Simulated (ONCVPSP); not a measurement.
## Logarithmic derivatives: Sb (Z = 51), ONCV

antimony (Sb), optimised norm-conserving Vanderbilt (ONCV), made with ONCVPSP 4.0.1 (PBE, fully relativistic). Core [Kr], reference 4d10 5s2 5p2.5 (charge +0.5). Waves: 5s: rc 2.05 bohr, ncon 3, nbas 6, qcut 2.5 1/bohr, 2 projectors, debl 1.5 Ha; 5p: rc 2.25 bohr, ncon 5, nbas 10, qcut 3.6 1/bohr, 2 projectors, debl 2.3 Ha; 4d: rc 1.40 bohr, ncon 4, nbas 9, qcut 13 1/bohr, 2 projectors, debl 1.7 Ha. Local part: polynomial inside 1.40 bohr (lpopt 5, dvloc0 0 Ha). Core correction: Teter function fitted to the true core (icmod 2), fcfact 0.75.

Open shells are filled in proportion to 2j + 1.

The phase is arctan(r·R′/R) of the radial function R(r), unwrapped; energies in Ha, scanned from -3 to 5 Ha. A pole is an energy at which the radial function vanishes at the test radius. The pseudo phase is shifted by a multiple of π to meet the all-electron one at the reference energy, and phase errors are pseudo minus all-electron; the curves can meet again beyond the range given. Levels narrower than the energy grid can be missing from the lists of poles.

| channel | radius (bohr) | reference energy (Ha) | poles, all-electron | poles, pseudo | unbroken range about the reference energy with phases within 0.05 rad | phase error 1 Ha above the reference energy (rad) |
| --- | --- | --- | --- | --- | --- | --- |
| s | 2.08 | -0.61 | 1.07 | 1.07 | below 4.0 | +0.000 |
| p3/2 | 2.28 | -0.30 | 1.30 | 1.30, 2.83 | below 2.7 | -0.001 |
| p1/2 | 2.28 | -0.32 | 1.15 | 1.15, 3.19 | below 2.8 | -0.001 |
| d5/2 | 1.42 | -1.36 | -0.32 | -0.32 | the whole range | -0.000 |
| d3/2 | 1.42 | -1.41 | -0.40 | -0.40 | the whole range | -0.000 |

Note: ghosts flagged at negative energy: s at -14.3 eV; GHOST(+) flagged for p3/2 at 76.1 eV, p1/2 at 88.3 eV. A true bound ghost makes a file unfit for plane-wave use.

Phases in the s channel:

```json
{"E (Ha)": "-2.98", "all-electron": "1.240", "pseudo": "1.237"}
{"E (Ha)": "-2.54", "all-electron": "1.174", "pseudo": "1.171"}
{"E (Ha)": "-2.10", "all-electron": "1.061", "pseudo": "1.058"}
{"E (Ha)": "-1.66", "all-electron": "0.829", "pseudo": "0.825"}
{"E (Ha)": "-1.22", "all-electron": "0.227", "pseudo": "0.223"}
{"E (Ha)": "-0.78", "all-electron": "-0.730", "pseudo": "-0.731"}
{"E (Ha)": "-0.34", "all-electron": "-1.194", "pseudo": "-1.193"}
{"E (Ha)": "0.10", "all-electron": "-1.385", "pseudo": "-1.385"}
{"E (Ha)": "0.54", "all-electron": "-1.489", "pseudo": "-1.489"}
{"E (Ha)": "0.98", "all-electron": "-1.559", "pseudo": "-1.559"}
{"E (Ha)": "1.42", "all-electron": "-1.615", "pseudo": "-1.615"}
{"E (Ha)": "1.86", "all-electron": "-1.669", "pseudo": "-1.669"}
{"E (Ha)": "2.30", "all-electron": "-1.731", "pseudo": "-1.730"}
{"E (Ha)": "2.74", "all-electron": "-1.815", "pseudo": "-1.814"}
{"E (Ha)": "3.18", "all-electron": "-1.962", "pseudo": "-1.961"}
{"E (Ha)": "3.62", "all-electron": "-2.315", "pseudo": "-2.320"}
{"E (Ha)": "4.06", "all-electron": "-3.311", "pseudo": "-3.361"}
{"E (Ha)": "4.50", "all-electron": "-4.108", "pseudo": "-4.147"}
{"E (Ha)": "4.94", "all-electron": "-4.373", "pseudo": "-4.401"}
```

Run time: the ONCVPSP run behind this needed 9.3 s (wall time) on one thread (processor not recorded).
